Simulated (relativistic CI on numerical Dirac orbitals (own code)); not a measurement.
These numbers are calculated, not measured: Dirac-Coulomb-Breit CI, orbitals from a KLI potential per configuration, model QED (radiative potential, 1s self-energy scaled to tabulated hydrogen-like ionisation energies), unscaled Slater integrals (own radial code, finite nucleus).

Configurations in the expansion (outside the closed core [Ar] 3d10): 4s2 4p6 4d6, 4s2 4p6 4d5 4f, 4s2 4p5 4d7, 4s2 4p5 4d6 4f, 4s 4p6 4d7, 4s 4p6 4d6 4f, 4s2 4p6 4d5 5s, 4s2 4p6 4d4 4f 5s, 4s2 4p6 4d5 5d, 4s2 4p6 4d5 6s, 4s 4p6 4d6 5s, 4p6 4d8, 4p5 4d9, 4p5 4d8 4f, 4s2 4p6 4d4 5s2, 4s2 4p6 4d3 4f 5s2, 4s2 4p5 4d4 4f 5s2, 4s 4p6 4d4 4f 5s2. Double excitations out of closed p, d and f shells are left out; levels of such configurations are missing from the list, as are those of other unlisted configurations, and high levels can miss mixing partners.

At this charge energies of transitions that change n are usually good to better than 1 %, and those within a shell (Δn = 0) to a few per cent.

Outline of the computed level scheme of Hs LXVII. Lowest level of each configuration: 4s2 4p6 4d6 3F_4 at 0.000 eV; 4s2 4p6 4d5 4f 3H°_4 at 352.626 eV.

Some strong electric-dipole decays among the lowest 45 levels: 4s2 4p6 4d5 4f 3G°_5 → 4s2 4p6 4d6 3F_4 (5.1e+11 s⁻¹); 4s2 4p6 4d5 4f 3F°_3 → 4s2 4p6 4d6 3P_2 (3.5e+11 s⁻¹); 4s2 4p6 4d5 4f 3D°_1 → 4s2 4p6 4d6 3P_0 (2.9e+11 s⁻¹); 4s2 4p6 4d5 4f 3D°_2 → 4s2 4p6 4d6 3P_2 (1.5e+11 s⁻¹); 4s2 4p6 4d5 4f 3D°_1 → 4s2 4p6 4d6 3P_2 (1.4e+11 s⁻¹); 4s2 4p6 4d5 4f 3F°_4 → 4s2 4p6 4d6 3F_4 (1.0e+11 s⁻¹); 4s2 4p6 4d5 4f 3F°_3 → 4s2 4p6 4d6 3F_4 (4.4e+10 s⁻¹); 4s2 4p6 4d5 4f 3H°_4 → 4s2 4p6 4d6 3F_4 (1.6e+10 s⁻¹).

LS names give the leading component of a level, which can be under half, so a name can repeat, a term be missing and a line seem to break the LS rules.

Run time: the run behind this needed 7.1 s of wall time on one thread of AMD EPYC 9R14 (Zen 4). The host was shared with other jobs.
